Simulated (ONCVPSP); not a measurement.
# Pu (Z = 94) ONCV: all-electron and pseudo phase curves

| Item | Value |
| --- | --- |
| Element | Pu |
| Generator | ONCVPSP 4.0.1 |
| Type | optimised norm-conserving Vanderbilt (ONCV) |
| Functional | LDA (Perdew-Zunger) |
| Relativity | non-relativistic |
| Frozen core | [Xe] 4f14 5d10 |
| Valence charge | 16 |
| Reference configuration | 5f6 6s2 6p6 7s1 (charge +1) |
| Partial waves | 6s+7s: rc 2.95 bohr, ncon 4, nbas 7, qcut 5.3 1/bohr, 2 projectors; 6p: rc 2.25 bohr, ncon 4, nbas 7, qcut 4.8 1/bohr, 3 projectors, debl 2.6 Ha; d scattering state at 0.33 Ha: rc 2.55 bohr, ncon 3, nbas 8, qcut 4.4 1/bohr, 3 projectors, debl 2.7 Ha; 5f: rc 1.40 bohr, ncon 3, nbas 7, qcut 10 1/bohr, 3 projectors, debl 0.7 Ha |
| Local potential | polynomial inside 1.40 bohr (lpopt 3, dvloc0 -1 Ha) |
| Core correction | Teter function fitted to the true core (icmod 2), fcfact 0.6 |

In the d channel the program set the typed energies aside and used 0.050, 2.750, 5.450 Ha.

The phase is arctan(r·R′/R) of the radial function R(r), unwrapped; energies in Ha, scanned from -3 to 5 Ha. A pole is an energy at which the radial function vanishes at the test radius. The pseudo phase is shifted by a multiple of π to meet the all-electron one at the reference energy, and phase errors are pseudo minus all-electron; the curves can meet again beyond the range given. Levels narrower than the energy grid can be missing from the lists of poles. Where the grid stepped over a known ghost or core level, its pole and its step of π were put in at the level’s energy.

```tsv
channel	radius (bohr)	reference energy (Ha)	poles, all-electron	poles, pseudo	unbroken range about the reference energy with phases within 0.05 rad	phase error 1 Ha above the reference energy (rad)
s	2.99	-0.29	-1.43, 1.56	-2.19, -1.43, 1.55	-2.2 to 2.8	-0.001
p	2.28	-0.98	-0.23	-0.23	the whole range	-0.000
d	2.59	0.05	0.60, 4.97	0.60, 4.97	the whole range	-0.000
f	1.42	-0.52	0.94	0.94	the whole range	-0.000
```

Note: ghosts flagged at negative energy: s at -59.5 eV; GHOST(+) flagged for p at 217.2 eV, d at 240.3 eV. A true bound ghost makes a file unfit for plane-wave use.

Phases in the f channel:

| E (Ha) | all-electron | pseudo |
| --- | --- | --- |
| -2.98 | 1.042 | 1.042 |
| -2.54 | 0.924 | 0.924 |
| -2.10 | 0.718 | 0.718 |
| -1.66 | 0.314 | 0.314 |
| -1.22 | -0.361 | -0.361 |
| -0.78 | -0.932 | -0.932 |
| -0.34 | -1.234 | -1.234 |
| 0.10 | -1.398 | -1.398 |
| 0.54 | -1.502 | -1.502 |
| 0.98 | -1.577 | -1.577 |
| 1.42 | -1.639 | -1.639 |
| 1.86 | -1.695 | -1.695 |
| 2.30 | -1.751 | -1.751 |
| 2.74 | -1.812 | -1.812 |
| 3.18 | -1.886 | -1.886 |
| 3.62 | -1.985 | -1.985 |
| 4.06 | -2.130 | -2.130 |
| 4.50 | -2.365 | -2.365 |
| 4.94 | -2.766 | -2.767 |

The phases are scanned on a grid, which can step over a narrow ghost, so a range of agreement may be shorter than given.

Run time: the ONCVPSP run behind this took 6.7 s on one thread (processor not recorded).
